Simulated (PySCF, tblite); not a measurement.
Isomers of C3H8OSSi2, one GFN2-xTB conformer each. Single-point energies are computed at PBE0/pcSseg-1 (PySCF, gas phase, no added dispersion term), electronic only.

```
                     SMILES  GFN2-xTB relative energy (kcal/mol)
   O=C[C@H]1[SiH2]CS[SiH2]1                                 29.5
       COC1=CS[SiH2][SiH2]1                                 35.3
      C=C(C=O)[SiH2]S[SiH3]                                 25.3
[SiH3][C@@H]1CC(=S)O[SiH2]1                                  1.7
       S=C1C[SiH2]C[SiH2]O1                                  0.0
```

Conformers: `[O:1]=[CH:2][C@H:3]1[SiH2:4][CH2:5][S:6][SiH2:7]1` with O1–C2–C3–Si4 -54°, C2–C3–Si4–C5 159°, C3–Si4–C5–S6 -34°, Si4–C5–S6–Si7 13°, C5–S6–Si7–C3 13°; `[CH3:1][O:2][C:3]1=[CH:4][S:5][SiH2:6][SiH2:7]1` with C1–O2–C3–C4 0°; `[CH2:1]=[C:2]([CH:3]=[O:4])[SiH2:5][S:6][SiH3:7]` with C1–C2–C3–O4 180°, C1–C2–Si5–S6 0°, C2–Si5–S6–Si7 180°; `[SiH3:1][C@@H:2]1[CH2:3][C:4](=[S:5])[O:6][SiH2:7]1` with Si1–C2–C3–C4 -96°, C2–C3–C4–S5 158°, C3–C4–O6–Si7 6°, C4–O6–Si7–C2 10°; `[S:1]=[C:2]1[CH2:3][SiH2:4][CH2:5][SiH2:6][O:7]1` with S1–C2–C3–Si4 111°, C2–C3–Si4–C5 53°, C3–Si4–C5–Si6 -6°, Si4–C5–Si6–O7 -30°.

**Question.** What does PBE0/pcSseg-1 give for the same structures?

**Answer.** 
| SMILES | PBE0/pcSseg-1 E (Eh) | PBE0/pcSseg-1 (kcal/mol) | GFN2-xTB (kcal/mol) | point group |
| --- | --- | --- | --- | --- |
| S=C1C[SiH2]C[SiH2]O1 | -1170.90530 | 0.0 | 0.0 | C1 |
| O=C[C@H]1[SiH2]CS[SiH2]1 | -1170.89110 | 8.9 | 29.5 | C1 |
| [SiH3][C@@H]1CC(=S)O[SiH2]1 | -1170.88365 | 13.6 | 1.7 | C1 |
| C=C(C=O)[SiH2]S[SiH3] | -1170.87803 | 17.1 | 25.3 | Cs |
| COC1=CS[SiH2][SiH2]1 | -1170.84998 | 34.7 | 35.3 | Cs |

Both levels put the same isomer lowest; measured from each level's own lowest isomer, the values differ by up to 20.6 kcal/mol (O=C[C@H]1[SiH2]CS[SiH2]1: 29.5 against 8.9). As drawn, the lowest has an Si–O bond and a C=S bond, which the highest lacks; the highest has an Si–Si bond and a C=C bond outside aromatic rings, which the lowest lacks.

**Question.** Which frontier levels, dipoles and rotational constants go with these structures?

**Answer.** 
```tsv
SMILES	HOMO (eV, PBE0/pcSseg-1)	LUMO (eV)	dipole (D)	A, B, C (MHz)
S=C1C[SiH2]C[SiH2]O1	-6.18	-1.34	4.97	2175, 1225, 873.8
O=C[C@H]1[SiH2]CS[SiH2]1	-6.97	-1.05	2.77	2363, 1211, 886.8
[SiH3][C@@H]1CC(=S)O[SiH2]1	-6.31	-1.31	4.83	2273, 1052, 821.5
C=C(C=O)[SiH2]S[SiH3]	-7.31	-2.22	1.65	3512, 696.4, 589.1
COC1=CS[SiH2][SiH2]1	-5.85	-0.53	1.36	2452, 1087, 769.8
```

**Question.** What happens when harmonic zero-point energies from GFN2-xTB frequencies are added?

**Answer.** 
```
                     SMILES  ZPE (kcal/mol)  electronic (kcal/mol)  with ZPE (kcal/mol)
       S=C1C[SiH2]C[SiH2]O1            61.7                    0.0                  0.0
   O=C[C@H]1[SiH2]CS[SiH2]1            60.9                    8.9                  8.1
[SiH3][C@@H]1CC(=S)O[SiH2]1            60.4                   13.6                 12.3
      C=C(C=O)[SiH2]S[SiH3]            58.3                   17.1                 13.8
       COC1=CS[SiH2][SiH2]1            61.1                   34.7                 34.1
```

The zero-point energies span 3.4 kcal/mol. The order is unchanged.

Wall time of the runs with 15 atoms in the input: PBE0/pcSseg-1 NMR shielding in PySCF (5 runs), 54 s to 1.8 min each. They ran on one thread of Arm Neoverse N1 or Intel Xeon at 2.5 GHz. The hosts were shared with other jobs, which can slow a run.
